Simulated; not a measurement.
Reactions of CH$_{4}$MgS$_{2}$ (`C[S][Mg][SH]`).

Gas-phase electronic energies from the program, PBE0-D4/def2-TZVP geometries. CBS: MP2 limit from def2 TZ/QZ plus the TZ coupled-cluster correction, frozen cores. This one scheme is used for every species. For Br, Mg outer-core shells are correlated without core-valence functions, which leaves a few kJ/mol of doubt a bond. Scalar relativity is left out up to krypton. One conformer a species, not always the lowest.

Problem. Order these by ΔE at CCSD(T)/CBS, lowest first. (Estimate.)
A. `C[S][Mg][SH]` + `CSC(C)F` → `C[S][Mg][S]C` + `CC(F)S`
B. `C[S][Mg][SH]` + `[NH2][Al]([Cl])[Br]` → `C[S][Mg][NH2]` + `[SH][Al]([Cl])[Br]`
C. `C[S][Mg][SH]` + `O[SiH3]` → `C[S][Mg][O][SiH3]` + H₂S
D. `C[S][Mg][SH]` + H₂ → `[MgH][SH]` + CH₃SH
E. `C[S][Mg][SH]` + H₂ → `C[S][MgH]` + H₂S
F. `C[S][Mg][SH]` + NH₃ → `C[S][Mg][NH2]` + H₂S
G. `C[S][Mg][SH]` + `O[SiH3]` → `[SiH3][O][Mg][SH]` + CH₃SH

Solution. G (-44.7 kJ/mol), C (-26.3 kJ/mol), A (+28.6 kJ/mol), B (+58.4 kJ/mol), F (+76.9 kJ/mol), D (+98.6 kJ/mol), E (+118.0 kJ/mol).

Largest T1 diagnostic: 0.011, for `CC(F)S`.

Wall times of runs on species here: PBE0-D4/def2-TZVP vibrational analysis (14 runs), 0.15 s to 4.3 min each. They ran on 2 to 4 threads of various AMD EPYC and Intel Xeon processors (where recorded), plus one NVIDIA H100 GPU for one of the runs. Some shared hosts and GPUs; development build.
